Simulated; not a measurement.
Relaxation of C2H5AlO (intended: SMILES C=[CH][AlH][OH]; torsions set: C1-C2-Al3-O4 = 120 deg, C2-Al3-O4-H9 = 180 deg; pre-relaxed with PBE0/def2-TZVP). Method: frozen-core MP2/def2-TZVP, restricted.

Input:
```yaml
crystal:
  periodic: [false, false, false]
  atoms:
    - { symbol: C, position_ang: [-1.364151, -1.079591, 0.501852] }
    - { symbol: C, position_ang: [-0.899133, 0.114204, 0.124491] }
    - { symbol: Al, position_ang: [0.984959, 0.315543, -0.246343] }
    - { symbol: O, position_ang: [1.565062, 1.837512, -0.725974] }
    - { symbol: H, position_ang: [-0.710326, -1.944054, 0.606595] }
    - { symbol: H, position_ang: [-2.413488, -1.263394, 0.726299] }
    - { symbol: H, position_ang: [-1.620137, 0.92679, 0.044161] }
    - { symbol: H, position_ang: [1.973868, -0.917411, -0.105792] }
    - { symbol: H, position_ang: [2.483247, 2.010401, -0.925389] }
basis:
  gaussian: { orbitals: def2-TZVP }
correlation:
  method: mp2
scf:
  omitted_lower_state_checks: [cluster_reference, increment]
magnetization:
  spin_polarized: false
relax:
  f_tol: 0.004
  max_steps: 150
  escape_saddle: false
```

Output:

```
[...]
8 core orbitals not correlated
reference -10762.99450360 eV, -395.5327525875 hartree; 11, 11 occupied and 141, 141 virtual orbitals, 1183 factors
densities: 0.57 GiB planned
second order -17.10835159 eV of doubles, -0.00000000 eV of singles
the calculation of the forces begins
relax step   1: F+E_penalty+E_count = -10780.10285518 eV  Δ(F+E_penalty+E_count) = +0.000e0 eV  max|allowed force component| = 5.436e-1 eV/Å  Δτ_max = 0.0000 Å  (56 SCF iters, accepted)
these checks for a lower state are left out or cut short: starts, cluster_reference, orbital_swaps, neighbouring_geometries, increment
integrals: 0.17 GiB planned
1183 factors; integrals over basis functions are off by at most 3.9e-4 eV
mean field: 0.52 GiB planned
mean field -10762.98510080 eV, -395.5324070411 hartree, gradient 1.2e-6 eV, S^2 0.000000; 0 other end points of the search recorded, 0 dependent functions left out
8 core orbitals not correlated
reference -10762.98510080 eV, -395.5324070411 hartree; 11, 11 occupied and 141, 141 virtual orbitals, 1183 factors
densities: 0.57 GiB planned
second order -17.12239122 eV of doubles, -0.00000000 eV of singles
the calculation of the forces begins
relax step   2: F+E_penalty+E_count = -10780.10749203 eV  Δ(F+E_penalty+E_count) = -4.637e-3 eV  max|allowed force component| = 1.615e-1 eV/Å  Δτ_max = 0.0089 Å  (62 SCF iters, accepted)
these checks for a lower state are left out or cut short: starts, cluster_reference, orbital_swaps, neighbouring_geometries, increment
integrals: 0.17 GiB planned
1183 factors; integrals over basis functions are off by at most 3.8e-4 eV
mean field: 0.52 GiB planned
mean field evaluation 32: about -10762.6930 eV, gradient 1.9e0 eV
mean field -10762.97853093 eV, -395.5321656029 hartree, gradient 1.3e-6 eV, S^2 0.000000; 0 other end points of the search recorded, 0 dependent functions left out
8 core orbitals not correlated
reference -10762.97853093 eV, -395.5321656029 hartree; 11, 11 occupied and 141, 141 virtual orbitals, 1183 factors
densities: 0.57 GiB planned
second order -17.12973919 eV of doubles, -0.00000000 eV of singles
the calculation of the forces begins
relax step   3: F+E_penalty+E_count = -10780.10827013 eV  Δ(F+E_penalty+E_count) = -7.781e-4 eV  max|allowed force component| = 2.682e-2 eV/Å  Δτ_max = 0.0063 Å  (62 SCF iters, accepted)
these checks for a lower state are left out or cut short: starts, cluster_reference, orbital_swaps, neighbouring_geometries, increment
integrals: 0.17 GiB planned
1183 factors; integrals over basis functions are off by at most 3.8e-4 eV
mean field: 0.52 GiB planned
mean field -10762.97769823 eV, -395.5321350018 hartree, gradient 1.3e-6 eV, S^2 0.000000; 0 other end points of the search recorded, 0 dependent functions left out
8 core orbitals not correlated
reference -10762.97769823 eV, -395.5321350018 hartree; 11, 11 occupied and 141, 141 virtual orbitals, 1183 factors
densities: 0.57 GiB planned
second order -17.13062596 eV of doubles, -0.00000000 eV of singles
the calculation of the forces begins
relax step   4: F+E_penalty+E_count = -10780.10832420 eV  Δ(F+E_penalty+E_count) = -5.407e-5 eV  max|allowed force component| = 1.127e-2 eV/Å  Δτ_max = 0.0039 Å  (62 SCF iters, accepted)
these checks for a lower state are left out or cut short: starts, cluster_reference, orbital_swaps, neighbouring_geometries, increment
integrals: 0.17 GiB planned
1183 factors; integrals over basis functions are off by at most 3.8e-4 eV
mean field: 0.52 GiB planned
mean field evaluation 64: about -10762.9768 eV, gradient 7.5e-4 eV
mean field -10762.97682094 eV, -395.5321027618 hartree, gradient 1.3e-6 eV, S^2 0.000000; 0 other end points of the search recorded, 0 dependent functions left out
8 core orbitals not correlated
reference -10762.97682094 eV, -395.5321027618 hartree; 11, 11 occupied and 141, 141 virtual orbitals, 1183 factors
densities: 0.57 GiB planned
second order -17.13156611 eV of doubles, -0.00000000 eV of singles
the calculation of the forces begins
relax step   5: F+E_penalty+E_count = -10780.10838705 eV  Δ(F+E_penalty+E_count) = -6.285e-5 eV  max|allowed force component| = 9.485e-3 eV/Å  Δτ_max = 0.0088 Å  (62 SCF iters, accepted)
these checks for a lower state are left out or cut short: starts, cluster_reference, orbital_swaps, neighbouring_geometries, increment
integrals: 0.17 GiB planned
1183 factors; integrals over basis functions are off by at most 3.8e-4 eV
mean field: 0.52 GiB planned
mean field -10762.97662114 eV, -395.5320954193 hartree, gradient 1.3e-6 eV, S^2 0.000000; 0 other end points of the search recorded, 0 dependent functions left out
8 core orbitals not correlated
reference -10762.97662114 eV, -395.5320954193 hartree; 11, 11 occupied and 141, 141 virtual orbitals, 1183 factors
densities: 0.57 GiB planned
second order -17.13176937 eV of doubles, -0.00000000 eV of singles
the calculation of the forces begins
relax step   6: F+E_penalty+E_count = -10780.10839051 eV  Δ(F+E_penalty+E_count) = -3.459e-6 eV  max|allowed force component| = 4.666e-3 eV/Å  Δτ_max = 0.0017 Å  (62 SCF iters, accepted)
these checks for a lower state are left out or cut short: starts, cluster_reference, orbital_swaps, neighbouring_geometries, increment
integrals: 0.17 GiB planned
1183 factors; integrals over basis functions are off by at most 3.8e-4 eV
mean field: 0.52 GiB planned
mean field -10762.97674127 eV, -395.5320998340 hartree, gradient 1.3e-6 eV, S^2 0.000000; 0 other end points of the search recorded, 0 dependent functions left out
8 core orbitals not correlated
reference -10762.97674127 eV, -395.5320998340 hartree; 11, 11 occupied and 141, 141 virtual orbitals, 1183 factors
densities: 0.57 GiB planned
second order -17.13165095 eV of doubles, -0.00000000 eV of singles
the calculation of the forces begins
mean field evaluation 96: about -10762.9767 eV, gradient 1.3e-6 eV
relax step   7: F+E_penalty+E_count = -10780.10839222 eV  Δ(F+E_penalty+E_count) = -1.709e-6 eV  max|allowed force component| = 1.183e-3 eV/Å  Δτ_max = 0.0007 Å  (62 SCF iters, accepted)
these checks for a lower state are left out or cut short: cluster_reference, increment
integrals: 0.17 GiB planned
1183 factors; integrals over basis functions are off by at most 3.8e-4 eV
mean field: 0.52 GiB planned
mean field -10762.97674127 eV, -395.5320998340 hartree, gradient 1.3e-6 eV, S^2 0.000000; 1 other end points of the search recorded, 0 dependent functions left out
8 core orbitals not correlated
reference -10762.97674127 eV, -395.5320998340 hartree; 11, 11 occupied and 141, 141 virtual orbitals, 1183 factors
densities: 0.57 GiB planned
second order -17.13165095 eV of doubles, -0.00000000 eV of singles
the calculation of the forces begins
Total energy: -10780.10839222 eV, -396.1616763942 hartree
Atom 0 at    -1.362952    -1.083448     0.502714 Å, force     0.000180     0.000616    -0.000026 eV/Å
Atom 1 at    -0.904249     0.123688     0.122904 Å, force     0.001183     0.000226    -0.000397 eV/Å
Atom 2 at     0.986020     0.318224    -0.247247 Å, force    -0.000469    -0.000866     0.000231 eV/Å
Atom 3 at     1.573642     1.845609    -0.729262 Å, force     0.000036     0.000109     0.000001 eV/Å
Atom 4 at    -0.698827    -1.938761     0.603622 Å, force    -0.000046    -0.000398     0.000113 eV/Å
Atom 5 at    -2.409373    -1.273964     0.728328 Å, force    -0.000222    -0.000082    -0.000025 eV/Å
Atom 6 at    -1.637832     0.923628     0.047634 Å, force    -0.000712    -0.000069     0.000214 eV/Å
Atom 7 at     1.954205    -0.921575    -0.101828 Å, force    -0.000007     0.000583    -0.000128 eV/Å
Atom 8 at     2.499266     2.006599    -0.926965 Å, force     0.000057    -0.000119     0.000019 eV/Å
Dipole moment:     0.110465    -0.097158     0.005526 e Å
Checks for a lower state left out: cluster_reference, increment
```

Vibrations at the relaxed geometry, end of the output:

```
Atom 1 at    -0.904249     0.123689     0.122904 Å, force     0.001183     0.000226    -0.000397 eV/Å
Atom 2 at     0.986020     0.318224    -0.247247 Å, force    -0.000472    -0.000875     0.000234 eV/Å
Atom 3 at     1.573642     1.845609    -0.729262 Å, force     0.000039     0.000118    -0.000002 eV/Å
Atom 4 at    -0.698827    -1.938761     0.603622 Å, force    -0.000046    -0.000399     0.000113 eV/Å
Atom 5 at    -2.409373    -1.273964     0.728328 Å, force    -0.000223    -0.000082    -0.000025 eV/Å
Atom 6 at    -1.637832     0.923628     0.047634 Å, force    -0.000712    -0.000068     0.000213 eV/Å
Atom 7 at     1.954205    -0.921575    -0.101828 Å, force    -0.000008     0.000584    -0.000128 eV/Å
Atom 8 at     2.499266     2.006599    -0.926965 Å, force     0.000057    -0.000119     0.000019 eV/Å
Dipole moment:     0.110465    -0.097158     0.005526 e Å
Vibrations: 84.28 139.75 282.60 355.48 441.86 536.26 582.73 658.48 705.24 870.28 1004.16 1009.25 1071.22 1291.02 1442.63 1619.59 1973.10 3128.93 3163.37 3216.18 3913.44 cm⁻¹, zero-point energy 1.704153 eV
Checks for a lower state left out: cluster_reference, increment
```

Outcome: the intended bonds are there; minimum. The multiplicity was held at 1; other spin states were not compared, and one may lie lower. Bonds are judged by distance (1.2 times the sum of covalent radii, 1.32 for bridging hydrogen, 1.5 where pieces are held stiffly; atoms across a flat four-ring of two O, N, S or halogen bridges, and doubly bridged s-block atoms, are not joined).
